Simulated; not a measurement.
Reaction (cleavage of the As–Si bond): `CC[AsH][SiH3]` + NH₃ → `CC[AsH]N` + SiH₄

Program: an electronic-structure code. Geometries: PBE0-D4/def2-TZVP. ΔE: electronic, gas phase. CCSD(T)/CBS is the MP2 limit (def2-TZVPP, def2-QZVPP) plus CCSD(T) − MP2 in def2-TZVPP, frozen cores. This one scheme is used for every species. Functionals use def2-TZVPP. B3LYP here is the variant with VWN-RPA as its local correlation; programs differ in this. For As outer-core shells are correlated without core-valence functions, which leaves a few kJ/mol of doubt a bond. Scalar relativity is left out up to krypton. One conformer a species, not always the lowest.

`CC[AsH][SiH3]`:

Cartesian coordinates in Å:
```
C 1.337 -1.532 -0.910
C 0.533 -0.720 0.089
As -1.020 0.164 -0.783
Si -1.540 1.623 0.996
H 2.161 -2.054 -0.416
H 1.768 -0.894 -1.686
H 0.716 -2.282 -1.407
H 0.114 -1.364 0.866
H 1.155 0.028 0.583
H -0.207 1.238 -1.498
H -2.479 2.673 0.521
H -0.331 2.276 1.570
H -2.206 0.842 2.074
```

NH₃:

```xyz
4

N     0.208   -0.059    0.180
H    -0.639   -0.567    0.404
H    -0.026    0.926    0.187
H     0.456   -0.300   -0.772
```

`CC[AsH]N`:

Z-matrix (Å, degrees):
```
C
C 1 1.518
H 1 1.093 2 111.2
H 1 1.093 2 111.4 3 119.9
H 1 1.093 2 111.6 3 -119.9
As 2 1.968 1 111.8 3 177.3
H 2 1.092 1 111.5 3 -60.8
H 2 1.093 1 111.3 3 59.0
N 6 1.854 2 97.0 1 166.1
H 6 1.539 2 93.7 1 65.0
H 9 1.011 6 114.7 2 -70.4
H 9 1.010 6 111.3 2 165.5
```

SiH₄:

Cartesian coordinates in Å:
```
Si 0.000 0.000 0.000
H -0.217 0.775 -1.248
H -0.253 -1.439 -0.261
H -0.931 0.484 1.051
H 1.401 0.181 0.458
```

```csv
level,ΔE (kcal/mol),difference from CCSD(T)/CBS
PBE,15.0,0.5
PBE0,15.1,0.6
B3LYP,12.5,-2.0
HF/def2-TZVPP,10.1,-4.4
SCS-MP2/def2-TZVPP,12.0,-2.5
CCSD(T)/def2-TZVPP,13.2,-1.3
SCS-MP2/def2-QZVPP,12.6,-1.9
HF/CBS(def2),9.9,-4.6
MP2/CBS(def2),15.0,0.5
CCSD/CBS(def2),14.1,-0.4
CCSD(T)/CBS,14.5,0
```

Largest T1 diagnostic among the species: 0.011.

In def2-TZVPP, CCSD(T) changes the Hartree–Fock value by +3.0 kcal/mol (the triples alone add +0.4 kcal/mol) and MP2 changes it by +3.6 kcal/mol. The D4 term adds +1.0 kcal/mol with B3LYP and +0.6 kcal/mol with PBE0; it sums over pairs of atoms, weighted by their polarisabilities, and B3LYP, whose exchange is more repulsive, gets the larger term.

CCSD(T)/CBS has its own doubt, a few kJ/mol and more with outer-core shells, so smaller differences from it don't rank the levels.

Wall-clock times of runs on species here (4 to 13 atoms): PBE0-D4/def2-TZVPP single point (4 runs), 0.45 to 3.8 s each on 2 to 4 threads; PBE0-D4/def2-TZVP vibrational analysis (3 runs), 7.5 s to 3.4 min each on 2 to 4 threads; CCSD(T)/def2-QZVPP single point (2 runs), 10 to 12 s each on 2 threads; PBE0-D4/def2-TZVP relaxation (4 runs), 2 to 35 s each on 2 to 4 threads; MP2/def2-QZVPP single point (2 runs), 30 to 31 s each on 4 threads; CCSD(T)/def2-TZVPP single point (4 runs), 1 s to 4.3 min each on 2 to 4 threads. They ran on various AMD EPYC and Arm Neoverse processors (where recorded). Some hosts were shared, so the times are rough. The program was a development build.
